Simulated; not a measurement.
Cm XXXVII, configuration [Kr] 4d10 4f14. Calculated with a radial shooting solver on a logarithmic mesh with Libxc functionals: Dirac Kohn-Sham, PBE, spin-unpolarised, spherical densities, point nucleus.

Spin-orbit splittings of the eigenvalues, e(l+1/2) - e(l-1/2), with zeta = 2 splitting/(2l+1) and mean radii in bohr:

| shell | occ. | splitting (eV) | zeta (eV) | <r> j=l-1/2 | <r> j=l+1/2 |
|---|---|---|---|---|---|
| 2p | 6 | 4750 | 3167 | 0.04251 | 0.05330 |
| 3p | 6 | 1112 | 741.2 | 0.1289 | 0.1481 |
| 3d | 10 | 220.4 | 88.16 | 0.1273 | 0.1329 |
| 4p | 6 | 304.7 | 203.1 | 0.2923 | 0.3276 |
| 4d | 10 | 56.41 | 22.56 | 0.3205 | 0.3304 |
| 4f | 14 | 15.84 | 4.526 | 0.3103 | 0.3149 |

Cost: the run behind this took 0.11 s on one thread (processor not recorded).
